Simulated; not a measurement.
Ideal-gas functions of H6SeSi2 (`[SiH3][SiH2][SeH]`) at 400 K and 1 bar, from a frequency run at PBE0-D4/def2-TZVP.

Molar mass 141.18 g/mol, point group C1 (symmetry number 1), electronic degeneracy 1, moments of inertia 55.855, 352.045, 393.402 u Å². Harmonic wavenumbers (cm⁻¹, unscaled): 90, 111, 152, 347, 365, 452, 494, 523, 636, 729, 781, 873, 924, 934, 939, 2205, 2214, 2221, 2228, 2236, 2440.

Use S(trans) = R[1.5 ln M + 2.5 ln T − 1.1517]; rotational temperatures θ = 24.2544 K / I; S(rot) = R[ln(√π/σ · √(T³/θAθBθC)) + 1.5]; for each mode x = 1.438777 ν̃/T, S = R[x/(eˣ − 1) − ln(1 − e⁻ˣ)] and H = RT x/(eˣ − 1); 1 cm⁻¹ = 0.0119627 kJ/mol; R = 8.31446 J/(mol·K).

Question: By hand: the entropy, in J/(mol·K).

Answer: Translation 176.7. Rotation: θ = 0.4342, 0.0689, 0.0617 K, giving 118.1. Vibration, mode by mode: 17.73, 16.00, 13.44, 6.99, 6.62, 5.13, 4.55, 4.19, 3.04, 2.33, 2.01, 1.55, 1.34, 1.30, 1.28, 0.03, 0.03, 0.03, 0.02, 0.02, 0.01, in all 87.6. Electronic 0.0. Sum 382.4 J/(mol·K).

Question: By hand: H − E and G − E in kJ/mol, counted from the electronic energy.

Answer: Zero-point energy ½ × 21894 × 0.0119627 = 131.0; thermal vibration 18.8; translation, rotation and pV give 4 RT = 13.3. H − E = 163.1 kJ/mol, and G − E = 163.1 − 400 × 382.4/1000 = 10.1 kJ/mol.

Vibration gives 23 % of the entropy, 33.7 J/(mol·K) of it from the modes under 150 cm⁻¹: soft modes count most, and the harmonic formula is weakest for them. The sum counts one conformer and one mirror image; others add a mixing term.

Wall-clock times of runs on this molecule (9 atoms): PBE0-D4/def2-TZVP relaxation, 44 s; PBE0-D4/def2-TZVP vibrational analysis, 3 min. They ran on 2 threads of Arm Neoverse V1. The hosts were shared, and the program was a development build.
